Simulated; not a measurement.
Reactions of `CO[SiH](F)S[SiH2]Cl`.

Isolated molecules relaxed with PBE0-D4/def2-TZVP; ΔE leaves out vibrations. CCSD(T)/CBS adds triple-zeta CCSD(T) − MP2 to the extrapolated MP2 energy (def2 sets, frozen cores). This one scheme is used for every species. Functionals use def2-TZVPP. For Ge outer-core shells are correlated without core-valence functions, which leaves a few kJ/mol of doubt a bond. Scalar relativity is left out up to krypton. One conformer a species, not always the lowest.

| reaction | PBE-D4 (kJ/mol) | HF/CBS(def2) (kJ/mol) | CCSD(T)/CBS(def2) (kJ/mol) |
| --- | --- | --- | --- |
| `CO[SiH](F)S[SiH2]Cl` + NH₃ → `CO[SiH](N)F` + `S[SiH2]Cl` | 8 | -22 | 0 |
| `CO[SiH](F)S[SiH2]Cl` → `CO[SiH](F)S` + `[SiH]Cl` | 263 | 245 | 267 |
| `CO[SiH](F)S[SiH2]Cl` + H₂ → `CO[SiH2]S[SiH2]Cl` + H–F | 128 | 140 | 133 |
| `CO[SiH](F)S[SiH2]Cl` + `C=C` → `C=C[SiH](F)S[SiH2]Cl` + CH₃OH | 90 | 122 | 102 |
| `CO[SiH](F)S[SiH2]Cl` + `NBO` → `NBO[SiH2]Cl` + `CO[SiH](F)S` | -19 | -61 | -34 |
| `CO[SiH](F)S[SiH2]Cl` + HCl → `F[SiH](Cl)S[SiH2]Cl` + CH₃OH | 8 | 24 | 18 |
| `CO[SiH](F)S[SiH2]Cl` + H₂ → `CO[SiH2]F` + `S[SiH2]Cl` | 59 | 21 | 54 |
| `CO[SiH](F)S[SiH2]Cl` + `[SH][GeH2][Cl]` → `Cl[SiH2][S][GeH2][Cl]` + `CO[SiH](F)S` | 3 | 5 | 1 |
| `CO[SiH](F)S[SiH2]Cl` + CH₃SH → `CO[SiH](F)SC` + `S[SiH2]Cl` | 4 | 4 | 5 |
| `CO[SiH](F)S[SiH2]Cl` + `BC([SiH3])[SiH2]F` → `BC([SiH3])[SiH2]Cl` + `CO[SiH](F)S[SiH2]F` | -2 | 1 | -1 |

Largest T1 diagnostic: 0.013, for `[SiH]Cl`.

Wall-clock times of runs on species here (2 to 13 atoms): PBE-D4/def2-TZVPP single point (24 runs), 0.1 to 14 s each on 2 to 4 threads, plus one NVIDIA H100 GPU for 7 of the runs; PBE0-D4/def2-TZVP vibrational analysis (16 runs), 0.15 s to 3.3 min each on 2 to 4 threads. They ran on various AMD EPYC, Arm Neoverse and Intel Xeon processors (where recorded). Some hosts and some GPUs were shared, and the program was a development build.
